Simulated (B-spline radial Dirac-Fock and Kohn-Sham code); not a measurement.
**Scattering functions of Cm⁴³⁺**

System: curium as Cm⁴³⁺, configuration [Kr] 4d10 4f7.

Method: configuration-average Dirac-Fock orbitals. Computed with a B-spline atomic structure program. f₀ is the Fourier transform of the spherical electron density, S the Waller-Hartree incoherent function, and s = sin θ/λ. The electron scattering factor follows from the Mott-Bethe formula f_e = 0.023934 Å⁻¹·(Z − f₀)/s².

```
s (Å⁻¹)      f₀       S  f_e (Å)
      0  53.000   0.000        –
   0.08  52.857   0.105  161.341
   0.09  52.819   0.133  127.592
   0.11  52.730   0.198   85.589
   0.13  52.624   0.276   61.430
   0.15  52.500   0.367   46.273
   0.18  52.282   0.526   32.295
   0.22  51.933   0.781   21.791
   0.26  51.518   1.081   15.749
   0.31  50.912   1.518   11.229
   0.36  50.213   2.019    8.456
   0.43  49.090   2.814    6.072
   0.51  47.623   3.838    4.452
   0.61  45.562   5.251    3.244
   0.73  42.839   7.075    2.388
   0.86  39.709   9.122    1.822
   1.03  35.557  11.782    1.364
   1.22  31.132  14.611    1.043
   1.45  26.423  17.750    0.792
   1.72  22.055  21.053    0.598
   2.05  18.344  24.636    0.442
   2.43  15.660  28.244    0.326
   2.89  13.539  31.896    0.236
```

f₀ starts at the number of electrons, 53, and has fallen to half at s ≈ 1.45 Å⁻¹. The sum of ⟨r²⟩ over the electrons is 3.038 bohr². For an ion f_e diverges as s goes to zero, because of the net charge.
